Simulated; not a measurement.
Values are calculated unless marked as measured or tabulated.
Bi I, configuration [Xe] 4f14 5d8 6s2 6p5 (not the ground configuration). Level of theory: Dirac Kohn-Sham, LDA (Slater exchange, VWN5 correlation), spin-unpolarised, spherical densities, finite nucleus; open shells fill j = l - 1/2 first; Fermi nuclear charge, rms radius 5.5211 fm (a radial shooting solver on a logarithmic mesh with Libxc functionals).

Spin-orbit splittings of the eigenvalues, e(l+1/2) - e(l-1/2), with zeta = 2 splitting/(2l+1) and mean radii in bohr:

shell,occ.,splitting (eV),zeta (eV),<r> j=l-1/2,<r> j=l+1/2
2p,6,2317,1545,0.05390,0.06294
3p,6,518.7,345.8,0.1616,0.1781
3d,10,110.1,44.03,0.1545,0.1595
4p,6,128.1,85.41,0.3778,0.4127
4d,10,23.92,9.570,0.4162,0.4273
4f,14,5.504,1.573,0.4376,0.4437
5p,6,25.41,16.94,0.8777,0.9640
5d,8,3.282,1.313,1.167,1.205
6p,5,2.662,1.775,2.471,2.840

The calculation behind this took 0.14 s of wall time on one thread (processor not recorded).
